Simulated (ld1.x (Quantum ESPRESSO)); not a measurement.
# What one change does to a pseudopotential (Np (Z = 93), PAW)

```
Element                 : neptunium
Generator               : ld1.x (Quantum ESPRESSO) 7.5
Type                    : PAW
Functional              : PBE
Relativity              : scalar-relativistic
Frozen core             : [Xe] 4f14 5d10
Valence charge          : 15
Reference configuration : 5f5 6s2 6p6 6d0 7s2 7p0
Partial waves           : 6s (bound): rcut 1.85, rcutus 1.95 bohr; 7s (bound): rcut 1.85, rcutus 1.95 bohr; 6p (bound): rcut 2.65, rcutus 2.90 bohr; 7p (bound, empty): rcut 2.65, rcutus 2.90 bohr; 6d (bound, empty): rcut 3.15, rcutus 3.70 bohr; 6d channel at 4.15 Ry: rcut 3.15, rcutus 3.70 bohr; 5f (bound): rcut 1.40, rcutus 1.75 bohr; 5f channel at 0.85 Ry: rcut 1.40, rcutus 1.75 bohr
Local potential         : all-electron potential smoothed inside 3.05 bohr (lloc = -2)
Core correction         : a·sin(br)/r model core, default radius (ld1.x builds one for every PAW set, though the input has nlcc=.false.)
Augmentation charge     : BESSEL, radius 1.50 bohr
```

Change: waves 6p (bound): rcut 1.68, rcutus 1.78 bohr; 7p (bound): rcut 1.68, rcutus 1.78 bohr.

Cutoffs: the cutoffs (Ry, on a coarse ladder) from which the occupation-weighted sum of valence levels, in a spherical-Bessel basis at the reference potential, stays within 10 and 1 mRy of its value at 400 Ry; they do not see the model core or the augmentation charge, which bear on the density cutoff. Errors are all-electron minus pseudo energies relative to the spin-unpolarised reference configuration.

**Question.** Predict the effect on cutoff, ghosts and configuration errors.

**Answer.** The potential gets neither clearly harder nor softer (45 Ry and 70 Ry → 45 Ry and 80 Ry); the f channel sets the loose cutoff, while the largest relative change is in p, which becomes harder; the number of tests that count goes from 7 to 6; of the 6 tests that both files solve, the error grows in 2 and shrinks in 4 by more than 15 % and 0.3 meV (median size 41.0 → 8.6 meV); neither file shows a bound ghost at the reference potential, the only one tested.

```csv
quantity,base,changed
"cutoff, loose",45 Ry,45 Ry
"cutoff, tight",70 Ry,80 Ry
loose cutoff by channel (10 mRy a level),"s 12 Ry, p 8 Ry, f 40 Ry","s 12 Ry, p 12 Ry, f 40 Ry"
bound ghosts,none,none
"tests counted (converged, no solver errors)",7 of 7,6 of 7
"error for 5f4 6s2 6p6 6d1 7s2 7p0, meV [ΔE 0.98 eV]",+55,+10
"error for 5f4 6s2 6p6 6d1 7s1 7p0, meV [ΔE 7.79 eV]",+36,-0.1
"error for 5f4 6s2 6p6 6d1 7s0 7p0, meV [ΔE 20.05 eV]",+2.4,-23
"error for 5f4 6s2 6p6 6d1 7s1.5 7p0, meV [ΔE 3.74 eV]",+46,+6.2
"error for 5f4 6s2 6p6 6d1 7s1 7p1, meV [ΔE 4.25 eV]",+90,+6.8
"error for 5f4 6s2 6p6 6d2 7s0 7p0, meV [ΔE 9.44 eV]",-3.6,-13
s: phases at 4.00 bohr within 0.05 rad from the reference energy up to (Ry; the scan ends near 5),n/a,n/a
p: phases at 4.00 bohr within 0.05 rad from the reference energy up to (Ry; the scan ends near 5),2.8,3.3
d: phases at 4.00 bohr within 0.05 rad from the reference energy up to (Ry; the scan ends near 5),0.9,0.9
f: phases at 4.00 bohr within 0.05 rad from the reference energy up to (Ry; the scan ends near 5),3.3,3.3
lowest overlap eigenvalue by channel,"s 0.33, p 0.08, d 0.89, f 1.00","s 0.33, p 0.71, d 0.89, f 1.00"
```

Changed file: Tests not counted: 5f4 6s2 6p6 6d0 7s2 7p1 (pseudo-atom not self-consistent, printed error +32 meV).

The phases are scanned on a grid, which can step over a narrow ghost, so a range of agreement may be shorter than given.

Run times: of two timed runs behind this, the shorter took 4.1 s of wall time and the longer 4.9 s, on one thread (processor not recorded).
